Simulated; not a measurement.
Computed with an electronic-structure code on PBE0-D4/def2-TZVP structures; ΔE is electronic, products minus reactants. CBS: MP2 limit from def2 TZ/QZ plus the TZ coupled-cluster correction, frozen cores. This one scheme is used for every species. Functionals use def2-TZVPP. B3LYP here is the variant with VWN-RPA as its local correlation; programs differ in this. HSE06 is defined as in plane-wave codes. Elements past krypton have def2 core potentials. For Br, Sn outer-core shells are correlated without core-valence functions, which leaves a few kJ/mol of doubt a bond. Scalar relativity is left out up to krypton. One conformer a species, not always the lowest.

Consider the redistribution: `[CH3][Sn]([F])([F])[SH]` + `O[Si]Br` → `[CH3][Sn]([F])([F])[Br]` + `O[Si]S`.

```csv
level,ΔE (kJ/mol),difference from CCSD(T)/CBS
revPBE-D4,11.0,0.6
BLYP-D4,12.1,1.7
r2SCAN-D4,10.8,0.4
PBE0-D4,11.9,1.5
B3LYP-D4,12.0,1.6
r2SCANh-D4,11.1,0.7
r2SCAN0-D4,11.5,1.1
HSE06-D4,11.8,1.4
BHLYP-D4,11.2,0.8
CAM-B3LYP-D4,12.5,2.1
ωB97X-V,11.6,1.2
ωB97M-V,14.2,3.8
B2PLYP,12.4,2.0
PBE-QIDH,12.1,1.7
PBE,12.3,1.9
revPBE,11.9,1.5
BLYP,12.5,2.1
r2SCAN,10.8,0.4
PBE0,12.0,1.6
B3LYP,12.2,1.8
r2SCANh,11.1,0.7
BHLYP,11.4,1.0
CAM-B3LYP,12.6,2.2
LC-ωPBE,12.1,1.7
RPA@PBE/def2-TZVPP,12.5,2.1
HF/def2-SVP,11.3,0.9
MP2/def2-SVP,13.0,2.6
CCSD/def2-SVP,12.3,1.9
CCSD(T)/def2-SVP,12.1,1.7
HF/def2-TZVPP,8.6,-1.8
MP2/def2-TZVPP,14.2,3.8
SCS-MP2/def2-TZVPP,12.9,2.5
CCSD/def2-TZVPP,12.1,1.7
CCSD(T)/def2-TZVPP,12.3,1.9
HF/def2-QZVPP,7.5,-2.9
MP2/def2-QZVPP,12.7,2.3
SCS-MP2/def2-QZVPP,11.4,1.0
HF/CBS(def2),7.4,-3.0
MP2/CBS(def2),12.3,1.9
CCSD/CBS(def2),10.2,-0.2
CCSD(T)/CBS,10.4,0
```

Largest T1 diagnostic among the species: 0.015.

In def2-TZVPP, CCSD(T) changes the Hartree–Fock value by +3.7 kJ/mol (the triples alone add +0.2 kJ/mol) and MP2 changes it by +5.6 kJ/mol. Leaving LDA and LC-ωPBE aside and taking each functional with its dispersion term where it has one, the values, not all of them listed here, spread over 5.6 kJ/mol, from B97M-V to ωB97M-V.

CCSD(T)/CBS has its own doubt, a few kJ/mol and more with outer-core shells, so smaller differences from it don't rank the levels.

Wall-clock times of runs on species here (4 to 9 atoms): revPBE-D4/def2-TZVPP single point (4 runs), 1.6 to 7 s each on 2 to 4 threads; BHLYP-D4/def2-TZVPP single point (4 runs), 2.8 to 7.5 s each on 2 to 4 threads; r2SCAN-D4/def2-TZVPP single point (4 runs), 4.3 to 16 s each on 2 to 4 threads; CCSD(T)/def2-SVP single point (4 runs), 1.1 to 14 s each on 2 to 4 threads; MP2/def2-QZVPP single point (3 runs), 19 to 44 s each on 2 to 4 threads; CCSD(T)/def2-QZVPP single point, 9 min on 2 threads. The processor was Arm Neoverse V2 (where recorded). Some hosts were shared, and the program was a development build.
